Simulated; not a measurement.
Species: Lr. Configuration: [Rn] 5f14 7s2 7p1.

Calculated with a radial shooting solver on a logarithmic mesh with Libxc functionals: Dirac Kohn-Sham, BLYP, spin-unpolarised, spherical densities, finite nucleus; open shells fill j = l - 1/2 first; Fermi nuclear charge, rms radius 5.95 fm (estimated from 0.836 A^(1/3) + 0.57 fm).

Energy parts (eV):
part                       energy
total                 -1026631.36
kinetic                1351172.89
electron-nucleus      -2737747.81
Hartree                 376157.50
exchange-correlation    -16213.94

Orbitals (lengths in bohr, moments of r in powers of bohr):
orbital,occ.,eigenvalue (eV),<r^4>
1s1/2,2,-153264.1,1.047e-07
2s1/2,2,-29942.46,0.00001331
2p1/2,2,-29046.16,7.269e-06
2p3/2,4,-22214.59,0.00001720
3s1/2,2,-7819.750,0.0004737
3p1/2,2,-7395.656,0.0003908
3p3/2,4,-5775.925,0.0007286
3d3/2,4,-5109.461,0.0004473
3d5/2,6,-4805.866,0.0005292
4s1/2,2,-2117.593,0.009121
4p1/2,2,-1917.075,0.008986
4p3/2,4,-1471.589,0.01552
4d3/2,4,-1156.112,0.01527
4d5/2,6,-1078.498,0.01758
4f5/2,6,-662.7555,0.01575
4f7/2,8,-640.8184,0.01683
5s1/2,2,-496.1329,0.1442
5p1/2,2,-411.3981,0.1639
5p3/2,4,-292.9207,0.2879
5d3/2,4,-169.1267,0.4299
5d5/2,6,-151.7916,0.5060
6s1/2,2,-71.7607,3.462
6p1/2,2,-45.9027,5.490
6p3/2,4,-27.4824,12.58
5f5/2,6,-14.5521,2.894
5f7/2,8,-11.8992,3.522
7s1/2,2,-5.9653,259.4
6d3/2,0,-2.8115,193.3
7p1/2,1,-2.2452,978.4
6d5/2,0,-2.0540,316.3
7p3/2,0,-1.2416,2755

The highest occupied level is 7p1/2 at -2.245 eV. The configuration is held as typed, so some empty levels lie below it. The density falls to 0.001 e/bohr^3 at r = 5.20 bohr. The electron density at the nucleus is 1.575e+07 e/bohr^3. For comparison, the ionisation energy in NIST's Atomic Spectra Database is 4.96 eV (measured). In exact Kohn-Sham theory the highest level is minus the ionisation energy, but local and semilocal functionals leave it too shallow, through self-interaction and a potential that decays too fast; potentials with the right tail come closer. Summed over all electrons, <r^2> = 96.97 bohr^2, which gives a Langevin (diamagnetic) susceptibility term of -76.8 x 10^-6 cm^3/mol.

Beside tabulated values, note that spin-unpolarised runs miss the spin-polarisation part of the exchange energy of open shells.

Time and hardware: the calculation behind this needed 0.26 s of wall time on one thread (processor not recorded).
